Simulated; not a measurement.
Values are calculated unless marked as measured or tabulated.
Initial-state core-level shifts of neutral dubnium when its valence configuration changes from [Rn] 5f14 6d3 7s2. Code: a radial shooting solver on a logarithmic mesh with Libxc functionals. Model: Dirac Kohn-Sham, PBE, spin-unpolarised, spherical densities, finite nucleus; open shells fill j = l - 1/2 first; Fermi nuclear charge, rms radius 5.96 fm (estimated from 0.836 A^(1/3) + 0.57 fm). Shifts are changes of the shell-averaged eigenvalues in eV (positive: less bound); the change of the density at the nucleus, which sets a Mossbauer isomer shift, is in e/bohr^3, on a base of 1.878e+07.

valence,3p,4s,4d,5p,density at nucleus
5f13 6d4 7s2,-6.873,-6.802,-6.767,-6.358,+460
5f13 6d2 7s2 7p2,-12.549,-12.465,-12.434,-12.026,+935
5f13.5 6d3.5 7s2,-3.405,-3.372,-3.356,-3.164,+228
5f13 6d3 7s2 7p1,-9.646,-9.570,-9.537,-9.131,+679
5f14 6d3 7s1 7p1,-1.190,-1.193,-1.193,-1.191,-486
5f14 6d2.5 7s2 7p0.5,-1.259,-1.258,-1.259,-1.264,+95
5f14 6d4 7s1,+1.085,+1.082,+1.085,+1.096,-607
5f13.5 6d3 7s2 7p0.5,-4.720,-4.686,-4.671,-4.482,+328
5f14 6d2 7s1 7p2,-3.729,-3.730,-3.732,-3.740,-328

Cost: 10 timed runs behind this took 0.23 to 0.29 s of wall time each (median 0.28 s), on one thread (processor not recorded).
